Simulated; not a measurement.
**Nudged elastic band run: H6O4Sn**

Input:

```yaml
crystal:
  periodic: [false, false, false]
  atoms:
    - { symbol: Sn, position_ang: [-0.559724, -0.404287, -0.014584] }
    - { symbol: O, position_ang: [0.848971, -0.123674, 1.397748] }
    - { symbol: O, position_ang: [0.081648, -1.995433, -1.055441] }
    - { symbol: O, position_ang: [-2.403204, -0.840839, 0.645518] }
    - { symbol: O, position_ang: [-0.711776, 1.337182, -0.999671] }
    - { symbol: H, position_ang: [2.211809, 1.53061, 0.320701] }
    - { symbol: H, position_ang: [2.569252, 2.054531, -0.11576] }
    - { symbol: H, position_ang: [1.341166, -0.962065, 1.529043] }
    - { symbol: H, position_ang: [-0.664875, -2.372128, -1.56732] }
    - { symbol: H, position_ang: [-2.877899, -0.001863, 0.826952] }
    - { symbol: H, position_ang: [0.164433, 1.778067, -0.967084] }
basis:
  gaussian: { orbitals: def2-SVP }
hamiltonian:
  xc: blyp
  dispersion: d4
neb:
  order_check: false
  images: 5
  f_tol: 0.05
  max_iterations: 60
  final_atoms:
    - { symbol: Sn, position_ang: [0.32941371, -0.18530803, -0.44396573] }
    - { symbol: O, position_ang: [0.79192568, 1.2512903, 1.5829464] }
    - { symbol: O, position_ang: [-0.35728519, -1.51593906, -1.8229475] }
    - { symbol: O, position_ang: [-0.6765005, -0.79862855, 1.23375116] }
    - { symbol: O, position_ang: [-0.40433382, 1.56070444, -1.14146673] }
    - { symbol: H, position_ang: [1.60204226, 0.95670711, 2.04702857] }
    - { symbol: H, position_ang: [2.02381344, -0.50073338, -0.43132665] }
    - { symbol: H, position_ang: [0.06948853, 0.70213433, 1.98885175] }
    - { symbol: H, position_ang: [-1.31970042, -1.40111862, -1.96022211] }
    - { symbol: H, position_ang: [-1.36857015, -1.45165856, 1.00949866] }
    - { symbol: H, position_ang: [-0.69049254, 1.38265103, -2.06204581] }
  initial_path:
    images:
      - { positions_ang: [[-0.559724, -0.404287, -0.014584], [0.848971, -0.123674, 1.397748], [0.081648, -1.995433, -1.055441], [-2.403204, -0.840839, 0.645518], [-0.711776, 1.337182, -0.999671], [2.211809, 1.53061, 0.320701], [2.569252, 2.054531, -0.11576], [1.341166, -0.962065, 1.529043], [-0.664875, -2.372128, -1.56732], [-2.877899, -0.001863, 0.826952], [0.164433, 1.778067, -0.967084]] }
      - { positions_ang: [[-0.44407528, -0.30272644, -0.11802228], [0.93391628, -0.01676995, 1.48396315], [0.077598, -1.79409031, -1.30656649], [-2.17742314, -0.87181935, 0.63415996], [-0.80943466, 1.43270643, -0.97889802], [2.1353352, 1.16147586, 0.46526213], [2.3670532, 1.51697564, -0.15308323], [1.27473919, -0.58738906, 1.89158954], [-0.61035694, -2.30104802, -1.62282104], [-2.66861622, -0.0962322, 0.91226719], [-0.07893463, 1.85901841, -1.20774892]] }
      - { positions_ang: [[-0.32842656, -0.20116587, -0.22146057], [1.01886156, 0.0901341, 1.5701783], [0.07354801, -1.59274761, -1.55769198], [-1.95164227, -0.90279969, 0.62280193], [-0.90709332, 1.52823085, -0.95812503], [2.05886139, 0.79234171, 0.60982327], [2.16485439, 0.97942028, -0.19040647], [1.20831238, -0.21271312, 2.25413607], [-0.55583888, -2.22996805, -1.67832207], [-2.45933343, -0.19060141, 0.99758239], [-0.32230225, 1.93996981, -1.44841384]] }
      - { positions_ang: [[-0.21277785, -0.09960531, -0.32489885], [1.10380684, 0.19703815, 1.65639344], [0.06949801, -1.39140492, -1.80881747], [-1.72586141, -0.93378004, 0.61144389], [-1.00475198, 1.62375528, -0.93735205], [1.98238759, 0.42320757, 0.7543844], [1.96265559, 0.44186492, -0.2277297], [1.14188556, 0.16196282, 2.61668261], [-0.50132083, -2.15888807, -1.73382311], [-2.25005065, -0.28497061, 1.08289758], [-0.56566988, 2.02092122, -1.68907875]] }
      - { positions_ang: [[-0.03204733, -0.12817288, -0.36458781], [0.99984645, 0.54845553, 1.6319111], [-0.07276306, -1.4329163, -1.81352748], [-1.37607444, -0.88872954, 0.81887965], [-0.80461259, 1.60273833, -1.00539028], [1.85560581, 0.60104075, 1.18526579], [1.98304154, 0.12766549, -0.29559535], [0.78441989, 0.34201999, 2.40740566], [-0.77411403, -1.90629826, -1.80928944], [-1.95622382, -0.6738666, 1.05843128], [-0.60727744, 1.80816449, -1.81340111]] }
      - { positions_ang: [[0.14868319, -0.15674046, -0.40427677], [0.89588607, 0.89987292, 1.60742875], [-0.21502412, -1.47442768, -1.81823749], [-1.02628747, -0.84367905, 1.02631541], [-0.60447321, 1.58172138, -1.07342851], [1.72882404, 0.77887393, 1.61614718], [2.00342749, -0.18653394, -0.363461], [0.42695421, 0.52207716, 2.1981287], [-1.04690722, -1.65370844, -1.88475578], [-1.66239698, -1.06276258, 1.03396497], [-0.64888499, 1.59540776, -1.93772346]] }
      - { positions_ang: [[0.32941371, -0.18530803, -0.44396573], [0.79192568, 1.2512903, 1.5829464], [-0.35728519, -1.51593906, -1.8229475], [-0.6765005, -0.79862855, 1.23375116], [-0.40433382, 1.56070444, -1.14146673], [1.60204226, 0.95670711, 2.04702857], [2.02381344, -0.50073338, -0.43132665], [0.06948853, 0.70213433, 1.98885175], [-1.31970042, -1.40111862, -1.96022211], [-1.36857015, -1.45165856, 1.00949866], [-0.69049254, 1.38265103, -2.06204581]] }
```

Run as:

```bash
$ dft run input.yaml --threads 2 --pin off --max-ram 3072MiB --backend cpu --events-out ev --progress --plain --runs-dir out
```

Output, in part (warnings, iteration lines, the closing report on the highest movable image, with atoms numbered from 0):

```
NEB end point (image 0): max|allowed force component| = 1.188e-2 eV/Å (the criterion of neb.relax_end_points is 1.000e-2)
NEB end point (image 6): max|allowed force component| = 2.680e-2 eV/Å (the criterion of neb.relax_end_points is 1.000e-2)
NEB iter   1: max|band force component| = 4.781e1 eV/Å  barrier→ = 8.2268 eV  barrier← = 8.5859 eV  Δτ_max = 0.2000 Å  (201 SCF iters)
NEB iter   2: max|band force component| = 1.818e0 eV/Å  barrier→ = 1.2628 eV  barrier← = 1.6219 eV  Δτ_max = 0.1994 Å  (176 SCF iters)
NEB iter   3: max|band force component| = 1.417e0 eV/Å  barrier→ = 1.2084 eV  barrier← = 1.5675 eV  Δτ_max = 0.2000 Å  (160 SCF iters)
NEB iter   4: max|band force component| = 1.939e0 eV/Å  barrier→ = 1.1665 eV  barrier← = 1.5256 eV  Δτ_max = 0.1026 Å  (168 SCF iters)
NEB iter   5: max|band force component| = 4.174e-1 eV/Å  barrier→ = 1.1415 eV  barrier← = 1.5006 eV  CI = image 3  Δτ_max = 0.1754 Å  (154 SCF iters)
NEB iter   6: max|band force component| = 3.240e-1 eV/Å  barrier→ = 1.1152 eV  barrier← = 1.4743 eV  CI = image 3  Δτ_max = 0.1953 Å  (156 SCF iters)
NEB iter   7: max|band force component| = 1.362e0 eV/Å  barrier→ = 1.0971 eV  barrier← = 1.4562 eV  CI = image 3  Δτ_max = 0.1003 Å  (156 SCF iters)
NEB iter   8: max|band force component| = 2.421e-1 eV/Å  barrier→ = 1.0898 eV  barrier← = 1.4489 eV  CI = image 3  Δτ_max = 0.1670 Å  (150 SCF iters)
NEB iter   9: max|band force component| = 3.044e-1 eV/Å  barrier→ = 1.0790 eV  barrier← = 1.4381 eV  CI = image 3  Δτ_max = 0.0837 Å  (152 SCF iters)
NEB iter  10: max|band force component| = 1.173e-1 eV/Å  barrier→ = 1.0744 eV  barrier← = 1.4335 eV  CI = image 3  Δτ_max = 0.1635 Å  (153 SCF iters)
NEB iter  11: max|band force component| = 1.542e-1 eV/Å  barrier→ = 1.0716 eV  barrier← = 1.4307 eV  CI = image 3  Δτ_max = 0.0834 Å  (151 SCF iters)
NEB iter  12: max|band force component| = 1.032e-1 eV/Å  barrier→ = 1.0706 eV  barrier← = 1.4297 eV  CI = image 3  Δτ_max = 0.0845 Å  (152 SCF iters)
NEB iter  13: max|band force component| = 3.169e-1 eV/Å  barrier→ = 1.0701 eV  barrier← = 1.4292 eV  CI = image 3  Δτ_max = 0.0422 Å  (154 SCF iters)
NEB iter  14: max|band force component| = 1.167e-1 eV/Å  barrier→ = 1.0700 eV  barrier← = 1.4291 eV  CI = image 3  Δτ_max = 0.0835 Å  (148 SCF iters)
NEB iter  15: max|band force component| = 1.138e-1 eV/Å  barrier→ = 1.0699 eV  barrier← = 1.4290 eV  CI = image 3  Δτ_max = 0.0836 Å  (148 SCF iters)
NEB iter  16: max|band force component| = 1.341e-1 eV/Å  barrier→ = 1.0699 eV  barrier← = 1.4290 eV  CI = image 3  Δτ_max = 0.0420 Å  (140 SCF iters)
NEB iter  17: max|band force component| = 1.273e-1 eV/Å  barrier→ = 1.0699 eV  barrier← = 1.4290 eV  CI = image 3  Δτ_max = 0.0419 Å  (133 SCF iters)
NEB iter  18: max|band force component| = 5.564e-2 eV/Å  barrier→ = 1.0699 eV  barrier← = 1.4290 eV  CI = image 3  Δτ_max = 0.0788 Å  (133 SCF iters)
NEB iter  19: max|band force component| = 4.810e-2 eV/Å  barrier→ = 1.0699 eV  barrier← = 1.4289 eV  CI = image 3  Δτ_max = 0.0000 Å  (283 SCF iters)
Total energy: -14107.60464429 eV, -518.4449081997 hartree
Atom 0 at    -0.217357    -0.024127    -0.205693 Å, force     0.003915    -0.003339    -0.001341 eV/Å
Atom 1 at     1.068896     0.219826     1.547567 Å, force     0.008229     0.004167    -0.010494 eV/Å
Atom 2 at     0.416890    -1.609062    -1.264540 Å, force     0.000315    -0.001212     0.000002 eV/Å
Atom 3 at    -1.830159    -0.804863     0.710287 Å, force     0.001510     0.002518    -0.001622 eV/Å
Atom 4 at    -1.057764     1.633556    -0.981142 Å, force    -0.002136     0.001524     0.001620 eV/Å
Atom 5 at     1.749348     0.546039     0.554328 Å, force    -0.008156    -0.007239     0.009904 eV/Å
Atom 6 at     1.743831     0.800792    -0.461672 Å, force    -0.002521     0.003544     0.001673 eV/Å
Atom 7 at     1.324882    -0.597847     2.031017 Å, force    -0.000343     0.001882     0.000566 eV/Å
Atom 8 at    -0.340724    -2.231831    -1.312346 Å, force    -0.001833    -0.001358    -0.000121 eV/Å
Atom 9 at    -2.504920    -0.098177     0.789520 Å, force    -0.000916    -0.001629     0.000848 eV/Å
Atom 10 at    -0.353121     2.165794    -1.407224 Å, force     0.001934     0.001141    -0.001036 eV/Å
Dipole moment:     0.088454    -0.010561     0.153868 e Å
```

It converged. A vibrational analysis at the climbing image gives one clearly imaginary mode, 1221i cm⁻¹: a first-order saddle point. The orbitals stay closed-shell, which can raise the energy where a bond breaks towards radicals; this wasn't checked here.

Final band (atoms are numbered from 1 in the order of the input):

| image | path coordinate (Å) | energy (eV) | H6–H7 (Å) | Sn1–H7 (Å) | O2–H6 (Å) |
| --- | --- | --- | --- | --- | --- |
| 0 | 0.00 | 0.00 | 0.77 | 3.98 | 2.40 |
| 1 | 1.07 | 0.01 | 0.77 | 3.70 | 2.39 |
| 2 | 2.15 | 0.15 | 0.77 | 2.89 | 2.08 |
| 3 | 3.22 | 1.07 | 1.05 | 2.14 | 1.25 |
| 4 | 5.21 | -0.13 | 2.70 | 1.74 | 0.98 |
| 5 | 7.19 | -0.26 | 2.89 | 1.72 | 0.98 |
| 6 | 9.17 | -0.36 | 2.91 | 1.72 | 0.98 |

Time of the run: 3.8 min on 2 threads of Intel(R) Xeon(R) Platinum 8488C (Sapphire Rapids) (shared host), peak memory 0.18 GiB.
